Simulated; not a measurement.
All-electron atom: Ac II in [Rn] 7s2.

All-electron calculation, Dirac Kohn-Sham, PBE, spin-unpolarised, spherical densities, point nucleus. Program: a radial shooting solver on a logarithmic mesh with Libxc functionals.

Energy parts (eV):
part                       energy
total                  -701669.94
kinetic                 846367.33
electron-nucleus      -1798770.86
Hartree                 262988.10
exchange-correlation    -12254.51

Orbitals (lengths in bohr, moments of r in powers of bohr; <r^-3> diverges for s and p1/2):
orbital  occ.  eigenvalue (eV)  <r^-3>  small-component weight
1s1/2       2        -106898.2       -                1.18e-01
2s1/2       2        -19718.04       -                2.77e-02
2p1/2       2        -18988.44       -                2.78e-02
2p3/2       4        -15737.01   31330                2.38e-02
3s1/2       2        -4921.089       -                9.44e-03
3p1/2       2        -4590.878       -                9.39e-03
3p3/2       4        -3848.401    7660                8.21e-03
3d3/2       4        -3321.074    1358                8.11e-03
3d5/2       6        -3167.992    1065                7.81e-03
4s1/2       2        -1227.802       -                3.37e-03
4p1/2       2        -1080.787       -                3.27e-03
4p3/2       4        -890.6008    1980                2.82e-03
4d3/2       4        -655.1464   326.2                2.61e-03
4d5/2       6        -619.9103   249.2                2.50e-03
4f5/2       6        -311.4016   59.81                2.16e-03
4f7/2       8        -302.5273   56.21                2.11e-03
5s1/2       2        -268.6712       -                1.04e-03
5p1/2       2        -213.4275       -                9.45e-04
5p3/2       4        -170.7853   441.7                7.96e-04
5d3/2       4         -90.4715   58.16                6.10e-04
5d5/2       6         -84.3018   43.82                5.78e-04
6s1/2       2         -47.3991       -                2.43e-04
6p1/2       2         -32.0351       -                1.92e-04
6p3/2       4         -25.2079   68.67                1.52e-04
7s1/2       2          -9.2582       -                4.15e-05

The highest occupied level is 7s1/2 at -9.258 eV. Summed over all electrons, <r^2> = 87.74 bohr^2, which gives a Langevin (diamagnetic) susceptibility term of -69.5 x 10^-6 cm^3/mol.

The run behind this needed 0.16 s on one thread (processor not recorded).
